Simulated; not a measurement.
**Energy profile**

The step: CH₄Cl₂Si ([CH3][SiH]([Cl])[Cl]) + H₂ → SiH₂Cl₂ ([Cl][SiH2][Cl]) + CH₄; bonds formed: Si1–H7, C2–H6; bonds broken: Si1–C2, H6–H7 (atoms numbered as in the saddle structure below).

Si1  (-0.584, 0.591, -0.410)
C2  (0.969, -0.609, 0.364)
Cl3  (-1.655, -0.190, -1.994)
Cl4  (-1.216, 2.163, 0.771)
H5  (0.451, 1.312, -1.189)
H6  (-0.399, -0.638, 0.606)
H7  (-1.479, -0.389, 0.566)
H8  (0.946, -1.444, 1.078)
H9  (1.592, 0.181, 0.786)
H10  (1.377, -0.977, -0.577)
(Å)

Electronic energies by CCSD(T) at an estimated basis limit (MP2 extrapolated from triple and quadruple zeta, plus CCSD(T) − MP2 in triple zeta), on PBE0-D4/def2-TZVP structures; CH6Cl2Si, closed shell; no counterpoise correction. Program: an electronic-structure code. Basis: def2-TZVPP and def2-QZVPP. Cores are frozen in the correlated methods. Extrapolation: Hartree–Fock as exp(−7.88 √X), correlation as X^−2.97.

Question: Give the profile in eV, counted from the separated reactants. (Judge from chemistry; the value comes from the calculation.)

Answer: Computed:
```csv
point,eV
"separated: CH4Cl2Si (linked as [CH3][SiH]([Cl])[Cl]; Si1, C2, Cl3, Cl4, H5, H8, H9, H10; singlet) + H2 (H6, H7; singlet)",0.000
start structure,-0.024
saddle,3.088
end structure,-0.148
"separated: SiH2Cl2 (linked as [Cl][SiH2][Cl]; Si1, Cl3, Cl4, H5, H7; singlet) + CH4 (C2, H6, H8, H9, H10; singlet)",-0.113
```

T1 diagnostic: at most 0.010. The start structure is not quite a true minimum (one mode of 63i cm⁻¹).

For scale, one of the runs: CCSD(T)/def2-TZVPP, 241 basis functions, launched by `dft run in.yaml --threads 4 --pin off --events-out ev --progress --plain --max-ram 9574MiB`. Time: 26 s of wall clock on 4 CPU threads of an AMD EPYC 9R45; the host was shared. Peak host memory: 4.3 GiB.
